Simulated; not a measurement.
The numbers below are computed, except where a source is named.
Question: The lawrencium ion Lr3+, 100 electrons, occupied as [Rn] 5f13.5 6d0.5 (fractional occupations, a model configuration). Code: a radial shooting solver on a logarithmic mesh with Libxc functionals. Model: Dirac Kohn-Sham, BLYP, spin-unpolarised, spherical densities, finite nucleus; open shells fill j = l - 1/2 first; Fermi nuclear charge, rms radius 5.95 fm (estimated from 0.836 A^(1/3) + 0.57 fm).

Spin-orbit splittings of the eigenvalues, e(l+1/2) - e(l-1/2), with zeta = 2 splitting/(2l+1) and mean radii in bohr:

shell  occ.  splitting (eV)  zeta (eV)  <r> j=l-1/2  <r> j=l+1/2
2p        6            6832       4554      0.03732      0.04918
3p        6            1620       1080       0.1149       0.1361
3d       10           303.6      121.4       0.1165       0.1225
4p        6           445.5      297.0       0.2620       0.3018
4d       10           77.62      31.05       0.2947       0.3059
4f       14           21.94      6.268       0.2873       0.2926
5p        6           118.5      79.03       0.5497       0.6326
5d       10           17.37      6.949       0.6860       0.7138
5f     13.5               ?          ?       0.9584       0.9888
6p        6           19.12      12.75        1.288        1.549
6d      0.5           1.278     0.5113        2.178        2.288
7p        0           2.925      1.950        3.234        3.695

Estimate the 5f splitting.

Answer: 2.724 eV (zeta = 0.7782 eV).

Cost: the calculation behind this took 0.26 s of wall time on one thread (processor not recorded).
